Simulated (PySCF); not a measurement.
Compound: CoCp(AsH3)2, C₅H₁₁As₂Co (singlet state).
Cartesian coordinates in Å at the PBE0-D3(BJ)/def2-SVP level; atoms count from 1:
```xyz
19
C5H11As2Co angstrom
Co    -0.004    0.001   -0.087
C      1.119    0.438    1.562
C      0.763   -0.960    1.582
C     -0.643   -1.044    1.595
C     -1.153    0.303    1.568
C     -0.064    1.220    1.616
H      2.139    0.825    1.566
H      1.463   -1.794    1.590
H     -1.241   -1.953    1.613
H     -2.210    0.572    1.578
H     -0.129    2.305    1.662
As     1.622    0.004   -1.581
H      2.778   -0.987   -1.491
H      2.528    1.216   -1.792
H      1.341   -0.216   -3.059
As    -1.643    0.014   -1.565
H     -1.379   -0.189   -3.049
H     -2.557    1.224   -1.750
H     -2.794   -0.983   -1.473
```

NICS is the negative of the GIAO shielding at a point without a nucleus: at the ring centre (0) and 1 Å above and below it (1); zz is the component along the ring normal. Level: GIAO B3LYP/pcSseg-1 (pcSseg-2 on Co) (PySCF, non-relativistic, gas phase) on the PBE0-D3(BJ)/def2-SVP geometry, one conformer. Spin–orbit coupling is left out although an atom past zinc is present.

Ring bond lengths (Å): C2–C3 1.443, C3–C4 1.408, C4–C5 1.440, C5–C6 1.424, C6–C2 1.419.

What do the NICS probes read (ppm)?

| ring | type | NICS(0) | NICS(1), two faces | NICS(1)zz, two faces | rms pucker (Å) | centre to ring atoms, mean (Å) |
| --- | --- | --- | --- | --- | --- | --- |
| C2–C3–C4–C5–C6 | 5-membered carbocycle | -24.2 | 27.1 / -12.0 | 486.4 / -24.7 | 0.02 | 1.21 |

What can be read from them?

- C2–C3–C4–C5–C6: mean NICS(1)zz 230.9 ppm, deshielded. C2, C3, C4, C5, C6 have four or more neighbours, and the NICS criterion for π rings isn't applied. The two faces differ by 511.1 ppm, so no symmetry operation interchanges them. NICS(0) lies 32 ppm below the mean NICS(1).

How shielded are the nuclei of the rings and their hydrogens (means over atoms taken as equivalent)?

```json
{"atoms": "C2 (×5)", "environment": "carbon bonded to 2 C, Co and H", "σ isotropic (ppm)": "98.9"}
{"atoms": "H7 (×5)", "environment": "hydrogen on carbon", "σ isotropic (ppm)": "27.39"}
```

How do the values depend on the level or the medium?

| level | NICS(0), C2–C3–C4–C5–C6 | mean NICS(1)zz, C2–C3–C4–C5–C6 |
| --- | --- | --- |
| B3LYP/pcSseg-1 (pcSseg-2 on Co), gas | -24.2 | 230.9 |
| PBE/pcSseg-1 (pcSseg-2 on Co), gas | -23.3 | 116.7 |
| PBE0/pcSseg-1 (pcSseg-2 on Co), gas | -24.9 | 260.3 |

The geometry is the same throughout.

Wall times with 19 atoms in the input: PBE0/pcSseg-1 Co:pcSseg-2 NMR shielding, 53 s; B3LYP/pcSseg-1 Co:pcSseg-2 NMR shielding, 65 s; PBE/pcSseg-1 Co:pcSseg-2 NMR shielding, 1.7 min. They ran on 2 threads of AMD EPYC 9R45. The times give a sense of scale, and aren't a controlled comparison. The hosts were shared with other jobs, which can slow a run.
